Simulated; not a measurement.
`FCBCl` + `C=C(O)F` → `OB(Cl)CF` + `C=CF`  (formal exchange of groups at a B–H bond)

Calculated with an electronic-structure code (gas phase, PBE0-D4/def2-TZVP geometries, no zero-point term in ΔE). CBS: MP2 limit from def2 TZ/QZ plus the TZ coupled-cluster correction, frozen cores. Functionals use def2-TZVPP. One conformer a species, not always the lowest.

| level | ΔE (kcal/mol) |
| --- | --- |
| r2SCAN-D4 | -38.5 |
| CAM-B3LYP-D4 | -39.5 |
| ωB97M-V | -39.5 |
| PBE | -37.4 |
| HF/def2-TZVPP | -39.8 |
| CCSD(T)/def2-TZVPP | -40.7 |
| HF/def2-QZVPP | -39.9 |
| SCS-MP2/def2-QZVPP | -41.2 |

(1) What does CCSD(T)/CBS give? (An estimate is asked.)

Largest T1 diagnostic among the species: 0.012.

Answers

(1) Computed: -41.0 kcal/mol. The listed levels differ from it by 2.5, 1.5, 1.5, 3.6, 1.2, 0.3, 1.1, -0.2 kcal/mol.

From BLYP to BHLYP (50 % exact exchange), in def2-TZVPP and without D4, ΔE moves by −1.0 kcal/mol. In def2-TZVPP, CCSD(T) changes the Hartree–Fock value by −1.0 kcal/mol (the triples alone add +0.1 kcal/mol) and MP2 changes it by −1.4 kcal/mol. Leaving LDA and LC-ωPBE aside and taking each functional with its dispersion term where it has one, the values, not all of them listed here, spread over 2.5 kcal/mol, from B2PLYP to PBE-D4. LDA lies +0.8 kcal/mol from PBE without D4.

CCSD(T)/CBS has its own doubt, a few kJ/mol and more with outer-core shells, so smaller differences from it don't rank the levels.

Wall times of runs on species here (6 to 8 atoms): PBE-D4/def2-TZVPP single point (4 runs), 1.1 to 2.5 s each; B3LYP-D4/def2-TZVPP single point (4 runs), 1.4 to 4.6 s each; wB97M-V/def2-TZVPP single point (4 runs), 4.1 to 12 s each; PBE0-D4/def2-TZVP vibrational analysis (4 runs), 30 s to 2 min each. They ran on 2 threads of Arm Neoverse V1 or Arm Neoverse V2 (where recorded). Some hosts were shared, and the program was a development build.
